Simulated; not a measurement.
Species: Bk95+. Configuration: [He].

All-electron calculation, scalar-relativistic Kohn-Sham, PBE, spin-polarised, spherical densities, finite nucleus; Fermi nuclear charge, rms radius 5.82 fm (estimated from 0.836 A^(1/3) + 0.57 fm). Program: a radial shooting solver on a logarithmic mesh with Libxc functionals.

Energy parts (hartree):
total: -10927.8359
kinetic: 15308.0187
electron-nucleus: -26311.9186
Hartree: 153.8003
exchange-correlation: -77.7362

Orbitals (lengths in bohr, moments of r in powers of bohr; r(90%) holds 90 % of the orbital's charge):
orbital,occ.,eigenvalue (hartree),r(90%),<r^2>,<r^4>
1s,2,-5397.377,0.0234,0.0002225,1.436e-07
2s,0,-1386.783,0.0792,0.003070,0.00001633
2p,0,-1221.213,0.0770,0.002728,0.00001454

The highest occupied level is 1s at -146870 eV. Summed over all electrons, <r^2> = 0.0004449 bohr^2, which gives a Langevin (diamagnetic) susceptibility term of -0.000352 x 10^-6 cm^3/mol.

The calculation behind this took 0.05 s (wall time) on one thread (processor not recorded).
